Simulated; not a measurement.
All-electron atom: Pu in [Hg] 5f6.25 6p5.75 7s2 (fractional occupations, a model configuration). All-electron calculation, non-relativistic Kohn-Sham, LDA (Slater exchange, Perdew-Wang correlation), spin-unpolarised, spherical densities, point nucleus; relativity is left out, which matters for an element this heavy. Program: a radial shooting solver on a logarithmic mesh with Libxc functionals.

Unscreened Slater integrals over Kohn-Sham orbitals (eV). Empty in this configuration: 6d.

F0(7s,7s): 5.1520
F0(7s,5f): 6.6303
G3(7s,5f): 0.25992
F0(7s,6p): 6.4380
G1(7s,6p): 0.40682
F0(7s,6s): 6.5091
G0(7s,6s): 0.22886
F0(7s,6d): 5.9131
G2(7s,6d): 1.8419
F0(5f,5f): 19.719
F2(5f,5f): 9.6862
F4(5f,5f): 6.2840
F6(5f,5f): 4.5988
F0(5f,6p): 14.918
F2(5f,6p): 6.2834
G2(5f,6p): 3.9051
G4(5f,6p): 2.8988
F0(5f,6s): 16.319
G3(5f,6s): 4.1885
F0(5f,6d): 9.9910
F2(5f,6d): 2.8859
F4(5f,6d): 1.4695
G1(5f,6d): 1.6036
G3(5f,6d): 1.1788
G5(5f,6d): 0.88044
F0(6p,6p): 12.998
F2(6p,6p): 7.0864
F0(6p,6s): 13.775
G1(6p,6s): 9.4136
F0(6p,6d): 9.4218
F2(6p,6d): 4.2454
G1(6p,6d): 4.6865
G3(6p,6d): 2.8877
F0(6s,6s): 14.748
F0(6s,6d): 9.6809
G2(6s,6d): 2.9344
F0(6d,6d): 7.7517
F2(6d,6d): 3.9032
F4(6d,6d): 2.5282

Derived for the open shells (J is the average intra-shell exchange parameter used in DFT+U). 5f: F4/F2 = 0.649, F6/F2 = 0.475, J = (286 F2 + 195 F4 + 250 F6)/6435 = 0.7996 eV. 6p: J = F2/5 = 1.417 eV.

Timing: the calculation behind this took 0.16 s of wall time on one thread (processor not recorded).
